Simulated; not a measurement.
All-electron atom: Cd IV in [Kr] 4d9. Calculated with a radial shooting solver on a logarithmic mesh with Libxc functionals: Dirac Kohn-Sham, SOGGA, spin-unpolarised, spherical densities, finite nucleus; open shells fill j = l - 1/2 first; Fermi nuclear charge, rms radius 4.6087 fm.

Radial electron density D(r) = 4 pi r^2 rho(r):

r (bohr),D(r) (e/bohr)
0.004356,15.44
0.00581,23.04
0.007749,32.83
0.01025,43.71
0.01368,54.32
0.01824,61.18
0.02413,61.71
0.03219,56.91
0.04259,53.51
0.0568,59.44
0.07576,72.87
0.1002,77.58
0.1337,64.66
0.1783,52.92
0.2359,59.43
0.3147,60.78
0.4197,37.68
0.5554,19.21
0.7407,19.49
0.9879,18.55
1.307,10.48
1.743,3.601
2.325,0.7778
3.077,0.09993
4.104,0.005038

D(r) has 4 maxima, at r = 0.0214, 0.0940, 0.279, 0.835 bohr, and minima at 0.0423, 0.183, 0.621 bohr, inside which lie 2.03, 11.17, 29.04 electrons.

The calculation behind this took 0.14 s of wall time on one thread (processor not recorded).
